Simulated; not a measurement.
Reactions of CH6GeTe, SMILES `[CH3][GeH2][TeH]`.

Computed with an electronic-structure code on PBE0-D4/def2-TZVP structures; ΔE is electronic, products minus reactants. CCSD(T)/CBS adds triple-zeta CCSD(T) − MP2 to the extrapolated MP2 energy (def2 sets, frozen cores). This one scheme is used for every species. DFT in def2-TZVPP. B3LYP here is the variant with VWN-RPA as its local correlation; programs differ in this. def2 core potentials past Kr. For Ga, Ge, Te outer-core shells are correlated without core-valence functions, which leaves a few kJ/mol of doubt a bond. Scalar relativity is left out up to krypton. One conformer a species, not always the lowest.

```tsv
reaction	B3LYP-D4 (kJ/mol)	ωB97M-V (kJ/mol)	MP2/CBS(def2) (kJ/mol)	PBE0-D4 (kJ/mol)	CCSD(T)/CBS(def2) (kJ/mol)
`[CH3][GeH2][TeH]` + `BCl` → `ClB[TeH]` + `[CH3][GeH3]`	9	9	8	4	6
`[CH3][GeH2][TeH]` + `[BH2][GaH][SiH2]C` → `[BH2][GaH][GeH2][CH3]` + `C[SiH2][TeH]`	-14	-16	-19	-14	-17
`[CH3][GeH2][TeH]` + `O=COCS` → `[CH3][GeH2][O]C=O` + `SC[TeH]`	-14	-14	-23	-6	-19
`[CH3][GeH2][TeH]` + `NCB(O)O` → `NC[TeH]` + `[CH3][GeH2][B](O)O`	140	144	142	143	138
`[CH3][GeH2][TeH]` + `C[SiH]` → `[GeH3][TeH]` + `CC[SiH]`	45	46	53	44	49
`[CH3][GeH2][TeH]` + `CF` → `FC[TeH]` + `[CH3][GeH3]`	109	108	118	113	111
`[CH3][GeH2][TeH]` + `[OH][GaH][Cl]` → `[OH][GeH2][TeH]` + `[CH3][GaH][Cl]`	32	33	38	33	36
`[CH3][GeH2][TeH]` + `O[Si](O)(O)F` → `O[Si](O)(O)[TeH]` + `[CH3][GeH2][F]`	107	107	112	106	113
`[CH3][GeH2][TeH]` + H₂ → H₂Te + `[CH3][GeH3]`	50	47	67	52	53
`[CH3][GeH2][TeH]` + `C[SiH2]OB(O)O` → `C[SiH2][O][GeH2][CH3]` + `OB(O)[TeH]`	127	126	121	127	123
```

Largest T1 diagnostic: 0.015, for `O=COCS`.

Wall times of runs on species here (2 to 15 atoms): PBE0-D4/def2-TZVPP single point (29 runs), 0.05 to 7.5 s each on 2 to 4 threads, plus one NVIDIA H100 GPU for 2 of the runs; PBE0-D4/def2-TZVP vibrational analysis (25 runs), 0.15 s to 3.5 min each on 2 to 4 threads, plus one NVIDIA H100 GPU for one of the runs. They ran on various AMD EPYC, Arm Neoverse and Intel Xeon processors (where recorded). Some hosts and some GPUs were shared, so the times are rough. The program was a development build.
